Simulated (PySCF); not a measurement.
Compound: C5H13AlSi.
Structure used (PBE0-D3(BJ)/def2-SVP), in Å, numbered top down from 1:
```xyz
20
C5H13AlSi angstrom
Si     2.2516    0.8286    0.0720
C      1.7083   -0.9333    0.4483
C      0.1726   -0.9572    0.4760
C     -0.4703   -0.8012   -0.9168
C     -1.9164   -0.2936   -0.8195
C     -1.9797    1.0223   -0.0187
Al    -0.6191    0.6478    1.3618
H      2.3286    1.1998   -1.3717
H      1.1243    1.6928    0.6484
H      3.5034    1.2773    0.7526
H      2.1217   -1.1926    1.4380
H      2.1490   -1.6521   -0.2693
H     -0.1781   -1.9083    0.9182
H     -0.4186   -1.7392   -1.4998
H      0.1056   -0.0601   -1.5078
H     -2.5231   -1.0652   -0.3098
H     -2.3501   -0.1902   -1.8296
H     -1.6830    1.8742   -0.6580
H     -2.9962    1.2508    0.3399
H     -0.4062    1.1992    2.8434
```

Linear response at B3LYP/def2-SVPD (PySCF, frozen core in the response, non-relativistic). Isolated species at its PBE0-D3(BJ)/def2-SVP geometry (one conformer only).

Static isotropic polarisability: 113.85 au (16.87 Å³), principal values 100.9, 113.5, 127.2 au.

Q: What is the polarisability at 1064 nm and at the sodium D line?

A: 115.05 au at 1064 nm (+1.1 %), 117.91 au at 589.3 nm (+3.6 %). The rise at 589.3 nm is 3.39 times that at 1064 nm; a pure ω² law gives 3.26. The lowest singlet lies at 275 nm, shorter than both wavelengths.

Q: What is the isotropic C6 coefficient between two such molecules, C6 = (3/π)∫α(iω)² dω?

A: 4667 au (Eh·bohr⁶) by a ten-point quadrature over imaginary frequencies, which is 2790 eV·Å⁶ or 269 J·nm⁶/mol.

Q: Which effective excitation energy ω̄ makes London's formula C6 = (3/4)α²ω̄ exact here?

A: ω̄ = 4·C6/(3α²) = 0.480 Eh = 13.1 eV. A one-pole form α(ω) = α/(1 − ω²/ω̄²) fitted to the 1064 nm value gives 11.4 eV.

Q: What three-body coefficient follows from the one-pole estimate C9 = (3/4)·α·C6?

A: 399000 au. This is an estimate from the two numbers above, not a computed integral.

Q: How anisotropic is the static polarisability, by Δα² = ½[(α1 − α2)² + (α2 − α3)² + (α3 − α1)²]?

A: Δα = 22.7 au, or 0.20 of the isotropic value.

Q: What n − 1 at the D line would an ideal gas of it have at 273.15 K and 1 atm (2.6868 × 10¹⁹ cm⁻³), by n − 1 = 2π·N·α′?

A: 29.50 × 10⁻⁴, a formal value whether or not that pressure can be reached.

Q: How many electrons N does the Slater–Kirkwood formula C6 = (3/4)·√N·α^(3/2) need to give this C6?

A: N = (4·C6/3)²/α³ = 26.2; the species has 70 electrons in all.

Q: The lowest 6 singlets have (eV, f): 4.51, 0.002; 5.34, 0.004; 5.73, 0.011; 5.82, 0.007; 6.03, 0.006; 6.21, 0.001. What share of the static polarisability do they carry in the sum over states α = Σ f/ω²?

A: 0.72 au, 0.6 % of α; the largest term, 0.25 au, is that of the state at 5.73 eV. Their oscillator strengths add up to 0.03. Higher states carry the rest.

Timing: the TDDFT B3LYP/def2-SVPD run behind this (20 atoms in its input) took 50 s of wall time on one thread of Intel Xeon Platinum 8488C, with a peak memory of 1.1 GiB. The host was shared, so the time is rough.
